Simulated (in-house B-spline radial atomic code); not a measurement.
## Rn⁶⁵⁺: 2s2 2p6 3s2 3p6 3d5 (with a hole in an inner shell)

Computed with a radial B-spline atomic code at the basis-set limit: Dirac-Hartree-Fock, average of configuration, Fermi nucleus of rms radius 5.6915 fm.

Effective charges: Z_r = [3n² - l(l+1)]/(2<r>) from the radius, Z_e = n√(-2ε) from the energy, and Slater's rules. Values are occupation-weighted means over j. An effective charge above Z reflects the relativistic contraction of the inner shells.

```json
{"shell": "2s", "electrons": "2", "ε (eV)": "-23617", "<r> (bohr)": "0.06104", "Z_r": "98.29", "Z_e": "83.33", "Slater": "83.55"}
{"shell": "2p", "electrons": "6", "ε (eV)": "-21159", "<r> (bohr)": "0.05554", "Z_r": "90.03", "Z_e": "78.87", "Slater": "83.55"}
{"shell": "3s", "electrons": "2", "ε (eV)": "-8957.5", "<r> (bohr)": "0.1525", "Z_r": "88.50", "Z_e": "76.98", "Slater": "76.75"}
{"shell": "3p", "electrons": "6", "ε (eV)": "-8210", "<r> (bohr)": "0.152", "Z_r": "82.23", "Z_e": "73.69", "Slater": "76.75"}
{"shell": "3d", "electrons": "5", "ε (eV)": "-7469.2", "<r> (bohr)": "0.1368", "Z_r": "76.73", "Z_e": "70.29", "Slater": "68.60"}
```

The least bound orbital is 3d5/2 at -7402 eV, while the most diffuse is 3p3/2 (<r> = 0.1569 bohr against 0.1387 bohr): energy order and size order differ.

Spin-orbit splittings of the orbital energies (j = l + 1/2 above j = l - 1/2 when positive): 2p 3022 eV, 3p 762.7 eV, 3d 167.7 eV.

Time and hardware: the run behind this took 0.31 s of wall time on one thread (processor not recorded).
